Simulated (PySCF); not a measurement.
The PySCF input:
```python
from pyscf import gto, scf, dft

mol = gto.M(
    atom='''
O     0.070940    0.002888    0.031336
H    -0.025127    0.805022   -0.529842
H     0.027376   -0.824717   -0.498515
H    -0.569771   -0.003407    0.777672
''',
    basis='6-311g**',
    charge=1,
    spin=0,
    verbose=4,
)

mf = dft.RKS(mol)
mf.xc = 'b3lyp'
mf.kernel()
```

Q: Give the number of basis functions at the level B3LYP/6-311G** (PySCF).

A: 36

Q: Predict the Mulliken (on the basis functions themselves) charges in atom order from B3LYP/6-311G**.

A: O1 -0.20, H2 0.40, H3 0.40, H4 0.40
